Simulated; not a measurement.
Reactions of C₃H₉NZn, SMILES `[CH3][Zn][N](C)C`.

Gas-phase electronic energies from the program, PBE0-D4/def2-TZVP geometries. CCSD(T)/CBS is the MP2 limit (def2-TZVPP, def2-QZVPP) plus CCSD(T) − MP2 in def2-TZVPP, frozen cores. This one scheme is used for every species. Triplets are unrestricted, without spin–orbit coupling. For Br outer-core shells are correlated without core-valence functions, which leaves a few kJ/mol of doubt a bond. Scalar relativity is left out up to krypton. One conformer a species, not always the lowest. Close contacts that the SMILES don't draw, and that count in the energies: Cl···Zn 2.90 Å in `[CH3][Zn][S][Si](Cl)(Cl)Cl`.

Task: Order these by ΔE at CCSD(T)/CBS, lowest first. (An estimate is asked.)
A. `[CH3][Zn][N](C)C` → `[CH2]` (triplet) + `C[N](C)[ZnH]`
B. `[CH3][Zn][N](C)C` + `[SiH3]N[SiH3]` → `[CH3][Zn][N]([SiH3])[SiH3]` + `CNC`
C. `[CH3][Zn][N](C)C` → `[CH3][ZnH]` + `C=NC`
D. `[CH3][Zn][N](C)C` + HBr → `C[N](C)[Zn][Br]` + CH₄
E. `[CH3][Zn][N](C)C` + `S[Si](Cl)(Cl)Cl` → `[CH3][Zn][S][Si](Cl)(Cl)Cl` + `CNC`
F. `[CH3][Zn][N](C)C` + `[CH3][AlH2]` → `[CH3][Zn][CH2][AlH2]` + `CNC`
G. `[CH3][Zn][N](C)C` + `O[Si]Cl` → `CO[Si]Cl` + `C[N](C)[ZnH]`
H. `[CH3][Zn][N](C)C` + CH₃OH → `C[O][Zn][CH3]` + `CNC`

Result: D (-170.7 kJ/mol), E (-123.6 kJ/mol), B (-44.5 kJ/mol), H (-31.1 kJ/mol), F (-1.6 kJ/mol), G (+82.2 kJ/mol), C (+124.2 kJ/mol), A (+465.8 kJ/mol).

Largest T1 diagnostic: 0.015, for `C[N](C)[ZnH]`.

Wall times of runs on species here (2 to 14 atoms): PBE0-D4/def2-TZVPP single point (19 runs), 0.25 to 9 s each on 2 to 4 threads, plus one NVIDIA H100 GPU for 3 of the runs; PBE0-D4/def2-TZVP vibrational analysis (19 runs), 1.7 s to 6.3 min each on 2 to 4 threads, plus one NVIDIA H100 GPU for 6 of the runs. They ran on various AMD EPYC and Arm Neoverse processors (where recorded). Some hosts and some GPUs were shared, and the program was a development build.
